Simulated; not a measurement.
Reactions of FGaH2Zn, SMILES `[F][Zn][GaH2]`.

Isolated molecules relaxed with PBE0-D4/def2-TZVP; ΔE leaves out vibrations. CCSD(T)/CBS is the MP2 limit (def2-TZVPP, def2-QZVPP) plus CCSD(T) − MP2 in def2-TZVPP, frozen cores. This one scheme is used for every species, atoms too. Functionals use def2-TZVPP. Open shells (•) are unrestricted, without spin–orbit coupling. Spin–orbit coupling would lower the free atoms: a little for F; clearly for Ga. For Br, Ga, Se outer-core shells are correlated without core-valence functions, so the limit isn't a true one: a few kJ/mol of doubt a bond, and 10 to 20 or more in all where bonds break to atoms. Scalar relativity is left out up to krypton. One conformer a species, not always the lowest. Close contacts that the SMILES don't draw, and that count in the energies: Br···B 2.47 Å in `CBCBr`.

```
                                                       reaction  CCSD(T)/CBS(def2) (eV)
`[F][Zn][GaH2]` + `C=C(C)O` → `C/C(O)=[CH]/[GaH2]` + `[F][ZnH]`                    0.36
`[F][Zn][GaH2]` + `CC(C)(C)O` → `CC(C)(C)[O][Zn][F]` + `[GaH3]`                       ?
             `[F][Zn][GaH2]` + CH₃OH → `C[O][Zn][F]` + `[GaH3]`                    0.48
    `[F][Zn][GaH2]` + `CBCBr` → `CB[CH2][GaH2]` + `[F][Zn][Br]`                   -1.54
                  `[F][Zn][GaH2]` → F• + Ga• + 2 H• + Zn (atom)                   11.02
      `[F][Zn][GaH2]` + `OB(O)O` → `OB(O)[O][Zn][F]` + `[GaH3]`                    0.38
  `[F][Zn][GaH2]` + `C#C[Se]C` → `C[Se][GaH2]` + `C#[C][Zn][F]`                       ?
           `[F][Zn][GaH2]` + `BC` → `[F][ZnH]` + `B[CH2][GaH2]`                       ?
     `[F][Zn][GaH2]` + `BNCC` → `C[CH2][Zn][F]` + `B[NH][GaH2]`                   -0.27
             `[F][Zn][GaH2]` + CH₃SH → `C[S][Zn][F]` + `[GaH3]`                   -0.15
```

**Question.** Fill in the missing values. (An estimate is asked.)

**Answer.** The calculation gave: `[F][Zn][GaH2]` + `CC(C)(C)O` → `CC(C)(C)[O][Zn][F]` + `[GaH3]`: +0.38 eV; `[F][Zn][GaH2]` + `C#C[Se]C` → `C[Se][GaH2]` + `C#[C][Zn][F]`: -1.34 eV; `[F][Zn][GaH2]` + `BC` → `[F][ZnH]` + `B[CH2][GaH2]`: +0.30 eV.

Largest T1 diagnostic: 0.018, for `[F][ZnH]`.

Wall-clock times of runs on species here (3 to 16 atoms): PBE0-D4/def2-TZVPP single point (24 runs), 0.35 to 9.6 s each on 2 to 4 threads, plus one NVIDIA H100 GPU for one of the runs; PBE0-D4/def2-TZVP relaxation (24 runs), 2.3 s to 6.3 min each on 2 to 4 threads, plus one NVIDIA H100 GPU for one of the runs; MP2/def2-QZVPP single point (10 runs), 12 to 50 s each on 2 to 4 threads; PBE0-D4/def2-TZVP vibrational analysis (18 runs), 7.5 s to 4.9 min each on 2 to 4 threads, plus one NVIDIA H100 GPU for one of the runs. They ran on various AMD EPYC, Arm Neoverse and Intel Xeon processors (where recorded). Some hosts and some GPUs were shared with other jobs. The program was a development build.
